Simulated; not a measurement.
## Which method gave which barrier?

Saddle point of C3H11BS, closed shell (C₃H₉B ([CH3][B]([CH3])[CH3]) + H₂S → C₂H₇BS ([CH3][B]([CH3])[SH]) + CH₄; bonds formed: B1–S6, C2–H5; bonds broken: B1–C2, H5–S6), PBE0-D4/def2-TZVP structure:

B1  (-0.059, -0.199, -0.046)
C2  (-0.083, 1.553, 0.051)
C3  (-1.472, -0.759, 0.415)
C4  (1.290, -0.741, 0.588)
H5  (-0.072, 0.716, -1.125)
S6  (-0.025, -0.555, -2.118)
H7  (-0.961, 2.089, -0.321)
H8  (-0.142, 1.555, 1.142)
H9  (0.828, 2.086, -0.232)
H10  (-1.647, -0.513, 1.469)
H11  (-1.511, -1.848, 0.325)
H12  (-2.316, -0.352, -0.151)
H13  (2.191, -0.277, 0.174)
H14  (1.302, -0.552, 1.668)
H15  (1.381, -1.821, 0.449)
H16  (1.297, -0.382, -2.287)
(Å)

Program: an electronic-structure code. Basis: def2-TZVPP, with def2-QZVPP for the basis limit. Cores are frozen in the correlated methods. B3LYP uses VWN-RPA correlation. Extrapolation: Hartree–Fock as exp(−7.88 √X), correlation as X^−2.97. Four methods, as single points on the PBE0-D4 structures, gave these electronic barriers from the start structure: 94.8, 104.6, 125.0, 182.1 kJ/mol.

Task: The methods were, in alphabetical order, B3LYP-D4, BHLYP-D4, BLYP-D4, HF. Which gave which? (A judgement: the text doesn't fix the answer.)

Result: The calculation gives: BLYP-D4 94.8; B3LYP-D4 104.6; BHLYP-D4 125.0; HF 182.1 kJ/mol. For comparison, CCSD(T) at an estimated basis limit (MP2 extrapolated from triple and quadruple zeta, plus CCSD(T) − MP2 in triple zeta) gives 98.1 kJ/mol.

No T1 diagnostic of these runs exceeds 0.011.

Labels in which every atom is bracketed show which atoms are joined, not bond orders.

For scale, one of the runs: CCSD(T)/def2-TZVPP, 320 basis functions, launched by `dft run in.yaml --threads 8 --pin off --events-out ev --progress --plain --max-ram 19148MiB`. Hardware: 8 CPU threads of an Arm Neoverse V2, shared host. Wall time 3.6 min; peak host memory 13 GiB.
